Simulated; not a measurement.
Results of a calculation; reference values are marked as such.
Species: Rn6+. Configuration: [Hg] (the NIST ground configuration).

Code: a radial shooting solver on a logarithmic mesh with Libxc functionals. Model: Dirac Kohn-Sham, PBE, spin-unpolarised, spherical densities, point nucleus.

Energy parts (Ry):
total: -47226.9554
kinetic: 56066.5619
electron-nucleus: -120010.3260
Hartree: 17561.1331
exchange-correlation: -844.3244

Orbitals (lengths in bohr, moments of r in powers of bohr; r(90%) holds 90 % of the orbital's charge):
orbital  occ.  eigenvalue (Ry)  r(90%)      <r>       <r^4>      <r^2>  small-component weight
1s1/2       2        -7241.659  0.0277  0.01503   2.778e-07  0.0003148                1.09e-01
2s1/2       2        -1321.629  0.0984  0.06249  0.00003899   0.004692                2.54e-02
2p1/2       2        -1271.422  0.0857  0.05102  0.00002274   0.003277                2.55e-02
2p3/2       4        -1069.168  0.0982  0.06045  0.00003892   0.004452                2.21e-02
3s1/2       2        -328.0131   0.240   0.1625    0.001397    0.03036                8.62e-03
3p1/2       2        -305.3178   0.231   0.1532    0.001201    0.02747                8.56e-03
3p3/2       4        -259.5694   0.255   0.1703    0.001780    0.03371                7.57e-03
3d3/2       4        -222.8837   0.229   0.1475    0.001149    0.02553                7.46e-03
3d5/2       6        -213.3104   0.236   0.1526    0.001290    0.02721                7.20e-03
4s1/2       2        -82.16072   0.511   0.3563     0.02961     0.1435                3.03e-03
4p1/2       2        -72.17066   0.517   0.3562     0.03079     0.1445                2.93e-03
4p3/2       4        -60.66904   0.566   0.3914     0.04448     0.1741                2.55e-03
4d3/2       4        -44.54825   0.583   0.3923     0.04920     0.1776                2.34e-03
4d5/2       6        -42.40598   0.599   0.4032     0.05471     0.1874                2.25e-03
4f5/2       6        -21.36491   0.634   0.4041     0.06981     0.1934                1.90e-03
4f7/2       8        -20.84685   0.643   0.4099     0.07373     0.1989                1.86e-03
5s1/2       2        -19.92942    1.09   0.7684      0.6180     0.6605                8.86e-04
5p1/2       2        -16.30840    1.16   0.8096      0.7848     0.7367                7.97e-04
5p3/2       4        -13.89107    1.28   0.8918       1.154     0.8933                6.74e-04
5d3/2       4         -8.67657    1.52    1.038       2.299      1.224                4.97e-04
5d5/2       6         -8.34001    1.57    1.068       2.578      1.297                4.71e-04
5f5/2       0         -3.47196    2.68    1.741       20.95      3.527                1.77e-04
5f7/2       0         -3.44413    2.71    1.761       21.83      3.608                1.73e-04
6s1/2       2         -6.25403    2.37    1.682       13.73      3.143                2.20e-04
6p1/2       0         -5.20819    2.62    1.852       20.38      3.815                1.84e-04
6p3/2       0         -4.74783    2.83    2.013       28.13      4.500                1.60e-04
7s1/2       0         -3.02931    4.34    3.139       159.6      10.92                8.60e-05

The highest occupied level is 6s1/2 at -85.090 eV. For comparison, the ionisation energy in NIST's Atomic Spectra Database is 88 eV (theoretical). In exact Kohn-Sham theory the highest level is minus the ionisation energy, but local and semilocal functionals leave it too shallow, through self-interaction and a potential that decays too fast; potentials with the right tail come closer. Summed over all electrons, <r^2> = 31.74 bohr^2, which gives a Langevin (diamagnetic) susceptibility term of -25.1 x 10^-6 cm^3/mol. The density falls to 0.001 e/bohr^3 at r = 2.99 bohr.

Run on one thread of a shared host, so times are rough (Arm Neoverse N1): 0.25 s of CPU time, 0.25 s wall, 14 iterations on 2509 mesh points.
